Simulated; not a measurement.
Reactions of CH9NSi2 (`C[SiH2][SiH2]N`).

Gas-phase electronic energies from the program, PBE0-D4/def2-TZVP geometries. CCSD(T)/CBS adds triple-zeta CCSD(T) − MP2 to the extrapolated MP2 energy (def2 sets, frozen cores). This one scheme is used for every species. DFT in def2-TZVPP. Triplets are unrestricted, without spin–orbit coupling. def2 core potentials past Kr. For Ga, Se, Sn, V outer-core shells are correlated without core-valence functions, which leaves a few kJ/mol of doubt a bond. Scalar relativity is left out up to krypton. Each species was taken in one conformer, which may not be the lowest. Close contacts that the SMILES don't draw, and that count in the energies: Ga···Cl 2.78 Å in `Cl[SiH2][CH2][GaH2]`.

```tsv
reaction	B2PLYP (kcal/mol)	CCSD(T)/CBS(def2) (kcal/mol)
`C[SiH2][SiH2]N` + `BNC` → `BN(C)[SiH2]N` + `C[SiH3]`	-13.9	-14.0
`C[SiH2][SiH2]N` + `CO[SiH](F)[SiH3]` → `C[SiH2][SiH](F)[SiH3]` + `CO[SiH2]N`	-0.8	-1.0
`C[SiH2][SiH2]N` + `C[O][V](=[O])([OH])[F]` → `CO[SiH2][SiH2]N` + `[CH3][V](=[O])([OH])[F]`	18.0	14.0
`C[SiH2][SiH2]N` + HCl → `N[SiH2][SiH2]Cl` + CH₄	-25.5	-24.9
`C[SiH2][SiH2]N` + `CC[SeH]` → `CC[Se][SiH2]C` + `N[SiH3]`	-16.5	-17.3
`C[SiH2][SiH2]N` → `[CH2]` (triplet) + `N[SiH2][SiH3]`	110.6	113.1
`C[SiH2][SiH2]N` + `C[B]1[O][AlH]1` → `C[SiH2][B]1[O][AlH]1` + `C[SiH2]N`	3.1	2.9
`C[SiH2][SiH2]N` + `Cl[SiH2][CH2][GaH2]` → `N[SiH2]C[SiH2]Cl` + `C[SiH2][GaH2]`	-3.7	-2.6
`C[SiH2][SiH2]N` + `[NH2][ZnH]` → `C[SiH2][NH][ZnH]` + `N[SiH3]`	-18.2	-17.8
`C[SiH2][SiH2]N` + `F[CH2][SnH2][SiH3]` → `N[SiH2][SiH2][SiH3]` + `[CH3][SnH2][CH2]F`	7.8	7.0
```

Largest T1 diagnostic: 0.031, for `[CH3][V](=[O])([OH])[F]`, so its coupled-cluster energy is less sure.

Wall times of runs on species here (2 to 15 atoms): PBE0-D4/def2-TZVPP single point (29 runs), 0.2 to 8.5 s each on 2 to 4 threads, plus one NVIDIA H100 GPU for 3 of the runs; PBE0-D4/def2-TZVP vibrational analysis (18 runs), 1.5 s to 3.3 min each on 2 to 4 threads, plus one NVIDIA H100 GPU for one of the runs. They ran on various AMD EPYC, Arm Neoverse and Intel Xeon processors (where recorded). Some hosts and some GPUs were shared with other jobs. The program was a development build.
